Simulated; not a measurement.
Total energies of cis-Pt(CN)2(PF3)2 (P₂PtC₂N₂F₆) from the program at PBE0-D4/def2-TZVP, gas phase (1 Eh = 27.2114 eV = 2625.5 kJ/mol). The reference geometry is relaxed at PBE-D4/def2-SVP.

```tsv
atom	x (Å)	y (Å)	z (Å)
Pt1	-0.432	0.141	-0.298
C2	-1.326	-0.580	-1.932
N3	-1.816	-1.041	-2.897
C4	-1.796	1.598	-0.218
N5	-2.576	2.474	-0.128
P6	0.429	1.123	1.564
F7	0.877	2.637	1.428
F8	1.735	0.502	2.234
F9	-0.522	1.211	2.829
P10	1.013	-1.593	-0.571
F11	0.389	-3.050	-0.559
F12	2.198	-1.786	0.477
F13	1.828	-1.635	-1.930
```

```tsv
state	geometry	energy (Eh)
charge 0 singlet	reference	-1586.44648
charge 1 doublet	reference	-1586.04121
charge -1 doublet	reference	-1586.51574
charge 0 triplet	relaxed at PBE-D4/def2-SVP	-1586.35700
free Pt atom (triplet)	–	-119.25494
free C atom (triplet)	–	-37.80537
free N atom (quartet)	–	-54.54382
free P atom (quartet)	–	-341.13505
free F atom (doublet)	–	-99.67617
```

In the def2 sets Pt takes a core potential; there is no spin–orbit coupling.

(1) Work out the vertical ionisation energy to the doublet.

(2) Work out the vertical electron affinity, to the doublet.

(3) Give the fundamental gap IE − EA, the Mulliken electronegativity (IE + EA)/2 and the hardness (IE − EA)/2.

(4) Which of the charge 0 states is lowest, and how far above it are the others?

(5) What is the binding energy per atom against free atoms?

(1) E(charge 1 doublet) − E(charge 0 singlet) = -1586.04121 − (-1586.44648) = 0.40527 Eh = 11.03 eV. For comparison, −ε of the highest occupied level is 9.24 eV at this level, 1.79 eV less.

(2) E(charge 0 singlet) − E(charge -1 doublet) = -1586.44648 − (-1586.51574) = 0.06926 Eh = 1.88 eV. The basis lacks diffuse functions, which makes affinities too small.

(3) From the values in Eh: IE − EA = 0.40527 − 0.06926 = 0.33601 Eh = 9.14 eV; (IE + EA)/2 = 6.46 eV; (IE − EA)/2 = 4.57 eV. The HOMO–LUMO gap of the same run is 5.84 eV, 3.30 eV smaller than the fundamental gap.

(4) The singlet. triplet: -1586.35700 − (-1586.44648) = 0.08948 Eh = 234.9 kJ/mol.

(5) Atoms: 1 × (-119.25494) + 2 × (-37.80537) + 2 × (-54.54382) + 2 × (-341.13505) + 6 × (-99.67617) = -1584.28044 Eh. Binding: -1584.28044 − (-1586.44648) = 2.16604 Eh = 58.94 eV, or 4.53 eV for each of 13 atoms (no zero-point energy, no counterpoise term).

Cost: 4 timed runs behind this (PBE0-D4/def2-TZVP single point; inputs of 13 atoms) took 32 s to 2.4 min of wall time each, on 6 threads of Intel Xeon at 2.5 GHz. Launch command: `dft run in.yaml --threads 6 --pin off --events-out ev --progress --plain --max-ram 7833MiB`. The hosts were shared with other jobs. The program was a development build.
